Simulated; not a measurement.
The gradient vanishes at this geometry of [HfF5]− (point group C4v).

```xyz
6

Hf     0.0000     0.0000     0.0245
F      0.0000     0.0000     1.9797
F      1.9193     0.0000    -0.5011
F      0.0000     1.9193    -0.5011
F     -1.9193     0.0000    -0.5011
F      0.0000    -1.9193    -0.5011
```
Charge -1, spin multiplicity 1.

Is this stationary point a minimum or a saddle point for PBE/def2-TZVPD with def2 ECPs, restricted? Give the evidence from the Hessian.

First-order saddle, 67i cm⁻¹. Modes (cm⁻¹): 67i, 168, 168, 178, 199, 199, 259, 487, 516, 516, 556, 583. The lowest imaginary mode moves mainly F4, F3, F6, F5. Stepping along it and relaxing lowers the energy by 1.90 kcal/mol: the bonds are kept, in a shape that is trigonal bipyramidal (that point against this one: sorted bond angles differing by up to 31°), and the point group is then D3h (minimum). Spin–orbit coupling is left out, which matters for heavy atoms.
